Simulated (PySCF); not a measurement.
At⁺: excitation energy

At⁺ [Xe] 4f14 5d10 6s2 6p4 (3P) → At⁺ [Xe] 4f14 5d10 6s1 6p4 6d1 (high-spin determinant), as a difference of total energies. Computed with PySCF 2.14 in aug-cc-pwCVDZ-PP with ECP60MDF (6s5p4d1f, 48 functions), with scalar relativity through the core potential. Correlated levels: valence: 5s2 5p6 5d10 frozen; valence and next inner shell: nothing frozen outside the core potential. The calculations carry no spin-orbit coupling.

```csv
method,excitation energy (eV)
UHF,22.606
LDA,23.880
PBE,23.381
PBE0,23.422
r2SCAN,23.433
PBEsol,23.490
BP86,23.456
MN15,24.275
HSE06,23.445
MP2 (valence),22.858
SCS-MP2 (valence),22.859
MP2 (valence and next inner shell),23.718
SCS-MP2 (valence and next inner shell),23.531
```

Question: How much does correlation contribute at MP2 (valence and next inner shell)?

Answer: 23.718 − (22.606) = 1.112 eV, measured against UHF.

Spin-orbit coupling is strong in these open shells (close to jj coupling). The scalar numbers leave it out and a first-order estimate fails, so it can dominate the gap to the real levels.

The upper state lies above the first ionisation limit, where it may autoionise and the basis confines it.

The promoted electron is Rydberg-like, and one or two diffuse shells describe it only roughly, which tends to raise the upper state.

One determinant can mix LS terms or lose the atom's symmetry, so its energy needn't be that of a pure term.
